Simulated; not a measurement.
Cl$_{4}$Ga, charge -1, quintet, at a GFN2-xTB geometry of the parent state (such geometries of metal compounds can be far from the true shape) (a higher spin typed on purpose: for a closed-shell molecule this is an excited state) (a gas-phase anion, which may not be bound at this level); the program with PBE0/cc-pVDZ.

Input for the program:
Input:
```yaml
crystal:
  periodic: [false, false, false]
  atoms:
    - {symbol: Ga, position_ang: [0.00000000, 0.00000000, -0.00000000]}
    - {symbol: Cl, position_ang: [1.71278737, -0.59908363, -1.19330116]}
    - {symbol: Cl, position_ang: [0.65537446, 0.49189976, 2.01122558]}
    - {symbol: Cl, position_ang: [-0.93767909, 1.73912871, -0.90149802]}
    - {symbol: Cl, position_ang: [-1.43048275, -1.63194484, 0.08357359]}
basis:
  gaussian:
    orbitals: cc-pVDZ
hamiltonian:
  xc: pbe0
total_charge: -1
magnetization: {spin_polarized: false, initial_magnetization: 4}
```

What the program printed (banner, timings and long lists left out):

```
Functional definition: PBE0
1100 factors; integrals over basis functions are off by at most 3.5e-4 eV
mean field evaluation 1: about -102437.8379 eV, gradient 9.5e0 eV
mean field evaluation 2: about -102437.9604 eV, gradient 9.5e0 eV
mean field evaluation 4: about -102437.6448 eV, gradient 1.1e1 eV
mean field evaluation 8: about -102438.1816 eV, gradient 7.5e0 eV
mean field evaluation 16: about -102438.7867 eV, gradient 2.0e-1 eV
mean field evaluation 32: about -102356.8289 eV, gradient 3.3e2 eV
mean field evaluation 64: about -102438.4835 eV, gradient 5.6e-3 eV
mean field evaluation 96: about -102438.2416 eV, gradient 7.2e-4 eV
mean field evaluation 128: about -102438.5663 eV, gradient 4.0e-1 eV
mean field evaluation 160: about -102438.7280 eV, gradient 8.5e-1 eV
mean field evaluation 192: about -102438.6082 eV, gradient 3.0e-1 eV
mean field evaluation 224: about -102438.7910 eV, gradient 1.6e-1 eV
mean field -102438.79315239 eV, -3764.5562128426 hartree, gradient 7.8e-6 eV, S^2 6.000000; 6 other end points of the search recorded, 0 dependent functions left out
reference -102438.79318464 eV, -3764.5562140277 hartree; 52, 48 occupied and 47, 51 virtual orbitals, 1100 factors
Total energy: -102438.79318464 eV, -3764.5562140277 hartree
```
